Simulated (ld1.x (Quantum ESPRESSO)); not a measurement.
The numbers below are computed, except where a source is named.
**Pseudopotentials across the periodic table**

Generated with ld1.x 7.5 (TM, RRKJ, ultrasoft, PAW), atompaw 4.2 or ONCVPSP 4.0.1. The cutoff is in Ry: for ld1.x and atompaw files where the sum of valence levels is converged to 10 mRy in a Bessel basis, for ONCV files where the hardest occupied wave has 1 mHa per electron of residual kinetic energy. The error is the largest all-electron minus pseudo excitation energy over each file’s own four to seven test configurations (ionisations up to +4, promotions, holes and added fractions of an electron), all of which were solved. The labels leave out finer settings (local radius, basis sizes, second energies), which also bear on the numbers. Spin-polarised tests are not counted. The rows are a selection from randomly drawn settings: files with unsolved tests, undetermined cutoffs or missed reference levels are left out.

A true bound ghost makes a file unfit for plane-wave use even where its test errors are small: the radial tests pick states by their node count and pass the ghost by.

| element | potential | cutoff (Ry) | largest error (meV) | bound ghosts |
| --- | --- | --- | --- | --- |
| P | TM, PBEsol, non-relativistic, rc 1.45/1.45 (sp), local smoothed, core correction yes, reference 3s1 3p4 | 35 | +20 | none |
| Cl | ultrasoft, BP86, scalar-relativistic, rc 1.30/1.70/1.35 (spd), local smoothed, core correction yes, reference 3s2 3p5 | 25 | +77 | none |
| Sc | TM semilocal, PBE, scalar-relativistic, rc 3.15/3.70/2.70 (spd), local d, core correction yes, reference 3d1 4s1 4p1 | 30 | +53 | none |
| Cd | TM, LDA (PZ), scalar-relativistic, rc 1.95/3.50/3.40 (spd), local smoothed, core correction yes, reference 5s2 5p0 | 12 | -228 | none |
| Ce | TM semilocal, PBE, scalar-relativistic, rc 3.05/1.55/3.05/0.95 (spdf), local s, core correction yes, reference 4f1 5p6 5d1 6s1.5 6p0 | 260 | -468 | none |
| Bi | PAW, PBE, scalar-relativistic, rc 2.25/2.35 (sp), local smoothed, core correction yes, reference 6s2 6p1 | 6 | -524 | d |
| Ra | TM semilocal, LDA (PZ), scalar-relativistic, rc 3.50/4.20/2.75 (spd), local p, core correction yes, reference 6d0 7s1 7p0 | 6 | -28 | none |

Task: Fill in the row for C: TM, PBE, scalar-relativistic, rc 0.90/2.25/2.35 (spd), local s, core correction yes, reference 2s1.5 2p2.5.

Result: cutoff 35 Ry, largest error +525 meV, bound ghosts: none.

Time and hardware: 8 timed runs behind this needed 0.55 to 2 s of wall time each (median 1.3 s), on one thread (processor not recorded).
